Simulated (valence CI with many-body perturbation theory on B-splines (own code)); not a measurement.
**Energy levels of W3+**

Calculated by valence CI with perturbative core correlation (CI+MBPT): three valence electrons over a frozen Dirac-Fock core [Xe] 4f14, a basis of 9 s, 9 p, 10 d, 8 f, 5 g, 3 h, 1 i functions for each j, with the one-electron correlation potential Σ1 (screened to all orders), the two-electron term Σ2, the three-electron term Σ3, Breit, model QED; selected single and double excitations, second order for the rest, scaled by the run's own slope (own B-spline code, finite nucleus).

Against 53 firmly paired measured levels this calculation errs by 1247 cm⁻¹ on average and by 2882 at most. With 11 doubtful pairs counted in, the figures over all 64 are 1259 and 2882. The measured levels come from a selection out of J. Phys. B 45, 035001 (2012).

Levels 1 to 45 of 65, with energies above the lowest level, 5d³ ⁴F_3/2. "Leading %" is the weight of the configuration and term that name the level; weights of strongly mixed levels are sums over their largest components and can fall short, so below about 35 % the name and the second component can differ from the true leading terms, or belong to a minority configuration. In the jj column 3d3/2^4 stands for four electrons in 3d with j = 3/2. Lifetimes count E1, E2, E3, M1 and M2 decay at the calculated energies, and are blank where another channel may lead or the interval is too uncertain; long ones can be off by a factor of two.

| No. | Configuration | Term | J | E (eV) | Leading % | Leading jj | Lifetime |
| --- | --- | --- | --- | --- | --- | --- | --- |
| 1 | 5d³ | ⁴F | 3/2 | 0.000 | 88 | 5d3/2^3 (65 %) |  |
| 2 | 5d³ | ⁴F | 5/2 | 0.429 | 96 | 5d3/2^2 5d5/2 (88 %) | 614 ms |
| 3 | 5d³ | ⁴F | 7/2 | 0.827 | 91 | 5d3/2 5d5/2^2 (54 %) | 781 ms |
| 4 | 5d³ | ⁴F | 9/2 | 1.147 | 73 | 5d3/2^2 5d5/2 (47 %) | 2.62 s |
| 5 | 5d³ | ⁴P | 3/2 | 1.329 | 42 | 5d3/2^2 5d5/2 (72 %) | 267 ms |
| 6 | 5d³ | ⁴P | 1/2 | 1.518 | 60 | 5d3/2^2 5d5/2 (97 %) | 1.35 s |
| 7 | 5d³ | ²G | 7/2 | 1.917 | 88 | 5d3/2 5d5/2^2 (60 %) | 124 ms |
| 8 | 5d³ | ²H | 9/2 | 2.022 | 55 | 5d3/2^2 5d5/2 (51 %) | 165 ms |
| 9 | 5d³ | ⁴P | 5/2 | 2.181 | 90 | 5d3/2 5d5/2^2 (64 %) | 274 ms |
| 10 | 5d³ | ²P | 1/2 | 2.339 | 56 | 5d3/2 5d5/2^2 (95 %) | 163 ms |
| 11 | 5d³ | ⁴P | 3/2 | 2.354 | 46 | 5d3/2 5d5/2^2 (89 %) | 60.4 ms |
| 12 | 5d³ | ²H | 11/2 | 2.772 | 99 | 5d3/2 5d5/2^2 (99 %) | 374 ms |
| 13 | 5d³ | ²D | 5/2 | 2.899 | 82 | 5d3/2 5d5/2^2 (60 %) | 95.2 ms |
| 14 | 5d³ | ²G | 9/2 | 3.004 | 52 | 5d5/2^3 (69 %) | 79.8 ms |
| 15 | 5d³ | ²P | 3/2 | 3.191 | 47 | 5d5/2^3 (79 %) | 64.3 ms |
| 16 | 5d³ | ²F | 5/2 | 3.565 | 80 | 5d3/2 5d5/2^2 (40 %) | 167 ms |
| 17 | 5d³ | ²F | 7/2 | 3.617 | 90 | 5d3/2 5d5/2^2 (79 %) | 154 ms |
| 18 | 5d²6s | ⁴F | 3/2 | 4.238 | 94 | 5d3/2^2 6s (83 %) | 30.2 ms |
| 19 | 5d²6s | ⁴F | 5/2 | 4.533 | 89 | 5d3/2^2 6s (53 %) | 25.8 ms |
| 20 | 5d²6s | ⁴F | 7/2 | 5.018 | 96 | 5d3/2 5d5/2 6s (90 %) | 21.1 ms |
| 21 | 5d³ | ²D | 5/2 | 5.534 | 84 | 5d5/2^3 (44 %) | 23.5 ms |
| 22 | 5d²6s | ⁴F | 9/2 | 5.540 | 95 | 5d5/2^2 6s (61 %) | 18.5 ms |
| 23 | 5d³ | ²D | 3/2 | 5.592 | 96 | 5d3/2 5d5/2^2 (82 %) | 31.8 ms |
| 24 | 5d²6s | ⁴P | 1/2 | 5.894 | 95 | 5d3/2^2 6s (60 %) | 8.01 ms |
| 25 | 5d²6s | ²F | 5/2 | 5.937 | 37 | 5d3/2 5d5/2 6s (57 %) | 11.9 ms |
| 26 | 5d²6s | ⁴P | 3/2 | 6.156 | 89 | 5d3/2 5d5/2 6s (96 %) | 8.60 ms |
| 27 | 5d²6s | ⁴P | 5/2 | 6.336 | 47 | 5d3/2 5d5/2 6s (86 %) | 9.56 ms |
| 28 | 5d²6s | ²D | 3/2 | 6.678 | 72 | 5d3/2 5d5/2 6s (56 %) | 10.4 ms |
| 29 | 5d²6s | ²F | 7/2 | 6.760 | 65 | 5d3/2 5d5/2 6s (75 %) | 11.1 ms |
| 30 | 5d²6s | ²D | 5/2 | 7.234 | 57 | 5d5/2^2 6s (92 %) | 9.00 ms |
| 31 | 5d²6s | ²G | 9/2 | 7.304 | 93 | 5d3/2 5d5/2 6s (59 %) | 9.93 ms |
| 32 | 5d²6s | ²G | 7/2 | 7.459 | 70 | 5d5/2^2 6s (68 %) | 9.06 ms |
| 33 | 5d²6s | ²P | 1/2 | 7.666 | 87 | 5d3/2 5d5/2 6s (70 %) | 9.67 ms |
| 34 | 5d²6s | ²P | 3/2 | 8.287 | 82 | 5d5/2^2 6s (63 %) | 8.41 ms |
| 35 | 5d²6s | ²S | 1/2 | 9.979 | 91 | 5d5/2^2 6s (81 %) | 4.22 ms |
| 36 | 5d²6p | ⁴G° | 5/2 | 10.745 | 63 | 5d3/2^2 6p1/2 (93 %) | 1.44 ns |
| 37 | 5d6s² | ²D | 3/2 | 11.149 | 92 | 5d3/2 6s^2 (92 %) | 992 μs |
| 38 | 5d²6p | ⁴F° | 3/2 | 11.289 | 51 | 5d3/2^2 6p1/2 (82 %) | 562 ps |
| 39 | 5d²6p | ⁴G° | 7/2 | 11.671 | 77 | 5d3/2 5d5/2 6p1/2 (88 %) | 1.13 ns |
| 40 | 5d²6p | ⁴F° | 5/2 | 11.867 | 40 | 5d3/2 5d5/2 6p1/2 (94 %) | 650 ps |
| 41 | 5d6s² | ²D | 5/2 | 12.083 | 93 | 5d5/2 6s^2 (93 %) | 447 μs |
| 42 | 5d²6p | ⁴D° | 1/2 | 12.380 | 63 | 5d3/2^2 6p1/2 (54 %) | 371 ps |
| 43 | 5d²6p | ⁴F° | 5/2 | 12.393 | 37 | 5d3/2^2 6p3/2 (57 %) | 628 ps |
| 44 | 5d²6p | ⁴G° | 9/2 | 12.434 | 53 | 5d3/2 5d5/2 6p1/2 (48 %) | 826 ps |
| 45 | 5d²6p | ²D° | 3/2 | 12.547 | 51 | 5d3/2^2 6p3/2 (73 %) | 529 ps |

Names give the largest LS component (configuration and term), which can be under half, so a name can repeat, a term be missing and a line seem to break the LS rules; names also repeat where a configuration has a term twice.

The ionisation energy to 5d² ³F2 of the next ion comes out as 37.938 eV (NIST: 38.2 ± 0.4 eV (semi-empirical)). All 65 levels together are meant to be complete up to 14.426 eV.

A search for close pairs with matching labels leaves over some of the measured levels. Their partners were chosen among the remaining computed levels of the same J and parity, by name and nearness together, and the table shows the pairs that fall among the levels above. Energies are in cm⁻¹ above the measured ground level. Weight is the share of the computed level that has the source's configuration and term, or its configuration where the label shows no term; it is summed over the four largest components and can fall short. A dash means that none of the four has the name. "By name" means that the computed level leads with the source's configuration and term.

| No. | Label in the source | J | Measured | Computed | Difference | Weight % | Pairing |
| --- | --- | --- | --- | --- | --- | --- | --- |
| 25 | 5d2 6s 4P | 5/2 | 46087.6 | 47881.6 | +1794 | 22 | by weight and nearness; doubtful: the computed level leads with another term |
| 43 | 5d2(3P) 6p 4D° | 5/2 | 98691.8 | 99959.1 | +1267 | – | by nearness; doubtful: the computed level leads with another term |
| 45 | 5d2(3F) 6p 2D° | 3/2 | 100449.9 | 101201.2 | +751 | 51 | by name; doubtful: several other levels of its configuration are doubtful pairs |

The calculation behind this took 3.1 min on one thread of Intel Xeon at 2.3 GHz. The host was shared with other jobs.
